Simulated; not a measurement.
The gradient vanishes at this geometry of CH2S2.

```xyz
5

S      1.1151    -1.0344    -0.1232
S      1.1065     1.0447     0.1145
C     -0.3552    -0.0016     0.0014
H     -0.9373     0.1010    -0.9174
H     -0.9292    -0.1096     0.9246
```
Charge 0, spin multiplicity 1.

Q: Minimum or saddle, according to PBE/def2-TZVP, restricted?

A: Minimum. Harmonic wavenumbers (cm⁻¹): 508, 587, 845, 905, 909, 1012, 1400, 3040, 3136. Another start of this set ends 0.92 kcal/mol lower at this level (bonds 1 C–H, 2 C–S, 1 H–S; Cs).
